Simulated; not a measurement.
The numbers below are computed, except where a source is named.
Species: neutral einsteinium. Configuration: [Rn] 5f11 7s1.5 7p0.5 (fractional occupations, a model configuration).

Code: a radial shooting solver on a logarithmic mesh with Libxc functionals. Model: Dirac Kohn-Sham, LDA (Slater exchange, Perdew-Wang correlation), spin-unpolarised, spherical densities, point nucleus; open shells fill j = l - 1/2 first.

Energy parts (hartree):
part                       energy
total                 -33990.4461
kinetic                43729.8503
electron-nucleus      -89728.6920
Hartree                12542.2455
exchange-correlation    -533.8500

Orbitals (lengths in bohr, moments of r in powers of bohr; <r^-3> diverges for s and p1/2):
orbital  occ.  eigenvalue (hartree)  <r^-3>
1s1/2       2             -5103.442       -
2s1/2       2             -980.6818       -
2p1/2       2             -947.5161       -
2p3/2       4             -743.4871   46250
3s1/2       2             -253.1424       -
3p1/2       2             -238.1312       -
3p3/2       4             -190.2153   11850
3d3/2       4             -167.2668    2126
3d5/2       6             -157.9992    1562
4s1/2       2             -67.10325       -
4p1/2       2             -60.21590       -
4p3/2       4             -47.25832    3255
4d3/2       4             -36.56076   557.4
4d5/2       6             -34.25160   397.1
4f5/2       6             -20.14086   102.5
4f7/2       8             -19.50351   94.93
5s1/2       2             -15.36079       -
5p1/2       2             -12.54187       -
5p3/2       4              -9.19596   834.9
5d3/2       4              -5.12079   122.0
5d5/2       6              -4.62624   85.14
6s1/2       2              -2.15656       -
6p1/2       2              -1.32768       -
6p3/2       4              -0.81978   115.8
5f5/2       6              -0.22379   11.16
7s1/2     1.5              -0.17045       -
5f7/2       5              -0.15844   9.871
7p1/2     0.5              -0.06380       -
7p3/2       0              -0.03973   5.489

The highest occupied level is 7p1/2 at -1.736 eV. Summed over all electrons, <r^2> = 95.22 bohr^2, which gives a Langevin (diamagnetic) susceptibility term of -75.4 x 10^-6 cm^3/mol.

The run behind this took 0.28 s of wall time on one thread of Intel Xeon Platinum 8375C. The host was shared with other jobs, which can slow a run.
